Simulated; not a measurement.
The gradient vanishes at this geometry of ZnFCl (point group C∞v).

```xyz
3

Zn     0.1090     0.0000    -0.0043
F      1.8604     0.0000    -0.0733
Cl    -1.9694     0.0000     0.0777
```
Charge 0, spin multiplicity 1.

**Question.** A frequency calculation with PBE/def2-TZVP, restricted as run follows. What does it show?

**Answer.** Minimum. Modes (cm⁻¹): 134, 134, 404, 672.
